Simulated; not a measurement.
Someone proposes this structure and relaxes it. BF4, start shape: square planar.

```xyz
5

B      0.0000     0.0000     0.0000
F      1.3873     0.0000     0.0000
F      0.0000     1.3873     0.0000
F     -1.3873     0.0000     0.0000
F      0.0000    -1.3873     0.0000
```
Charge 0, spin multiplicity 2.

The numbers are results of PBE0-D3(BJ)/def2-TZVP, unrestricted, not measurements.

After 4 energy evaluations the energy has fallen by 4.54 kcal/mol and the intended bonds are there, in a shape that is square planar. The end point (D4h): saddle of order 3, 521i, 521i, 229i cm⁻¹. The lowest imaginary mode moves mainly B1. The symmetry of the start probably held the run here.
Followed downhill from there, the structure relaxes by a further 62.7 kcal/mol and now it ends as a complex of BF3 + F (closest contact F2···F3 3.0 Å). No longer counted as bonds: B1–F2 (1.43 → 3.46 Å). The end point (C2v): first-order saddle, 103i cm⁻¹ (smaller imaginary values count as noise). The lowest imaginary mode moves mainly F3, F5, F2, F4.
Pushed off the saddle, the structure relaxes by a further 0.28 kcal/mol and now the bonds are those of the previous point, in a shape that is trigonal planar (now against before: another conformation or arrangement). The end point (Cs): very flat minimum (lowest mode 8i cm⁻¹; its symmetry is not resolved).

Final geometry:
```xyz
5

B     -0.6961     0.0870     0.0000
F      2.6945    -0.2983     0.0001
F     -0.2797     1.3287     0.0000
F     -1.9790    -0.1793     0.0001
F      0.1740    -0.8976    -0.0001
```

Another start of this set ends 0.56 kcal/mol lower at this level (BF3 + F, closest contact B···F 2.77 Å; Cs). At the end point <S²> = 0.75. At point 2, the end point: Which piece holds the spin is not read from the run. At the end point: Distances between the pieces and their soft modes are only loosely converged. Bonds are judged by distance (1.2 times the sum of covalent radii, 1.32 for bridging hydrogen, 1.5 where pieces are held stiffly; atoms across a flat four-ring of two O, N, S or halogen bridges, and doubly bridged s-block atoms, are not joined).
